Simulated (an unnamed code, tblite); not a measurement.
Cost and result up the ladder for MoCp(NO)2F (C5H5FMoN2O2) (16 atoms). The state is a singlet with charge 0. Geometry: PBE-D4/def2-SVP.

```xyz
16

Mo    0.682   -0.168   -0.674
C    -0.034    1.375    1.010
C    -0.223    0.019    1.465
C    -1.203   -0.593    0.628
C    -1.626    0.381   -0.349
C    -0.905    1.585   -0.098
H     0.656    2.112    1.442
H     0.289   -0.453    2.313
H    -1.580   -1.620    0.718
H    -2.370    0.224   -1.139
H    -0.953    2.495   -0.708
N     0.474   -1.791   -1.492
O     0.171   -2.891   -1.806
N     2.283   -0.669    0.055
O     3.164   -1.034    0.755
F     1.175    1.027   -2.120
```

The unnamed code on 2 threads of AMD EPYC 7R13 on a shared host and a share (18 GiB) of an NVIDIA H100 80GB HBM3; xTB runs through tblite. Times are rough, summed over both states, and most runs start from the orbitals of an earlier one. No level here is sound enough to serve as a yardstick. The other state is a doublet.

In the def2 sets Mo takes a core potential; there is no spin–orbit coupling. The xTB rows come from tblite. LC-ωPBE has ω = 0.4 bohr⁻¹. B3LYP takes the VWN-RPA correlation.

Raw xTB energies of ions are shifted by several eV.

```csv
level,functions,wall time,vertical IE (eV),remarks
GFN2-xTB,54,–,13.06,–
GFN1-xTB,59,–,14.17,–
LDA (SPW92)/def2-TZVP,380,7.2 s,8.14,restricted SCF unstable in HF (singlet)
PBE-D4/def2-TZVP (with forces),380,7.4 s,7.90,–
B3LYP-D4/def2-TZVP,380,11 s,8.20,restricted SCF unstable in HF (singlet)
LC-ωPBE/def2-TZVP,380,11 s,8.16,"restricted SCF unstable in HF (singlet), spin-contaminated (⟨S²⟩ 0.88) (+1 doublet)"
r2SCAN-D4/def2-TZVP,380,12 s,7.98,restricted SCF unstable in HF (singlet)
PBE0-D4/def2-TZVP (with forces),380,13 s,8.14,restricted SCF unstable in HF (singlet)
```
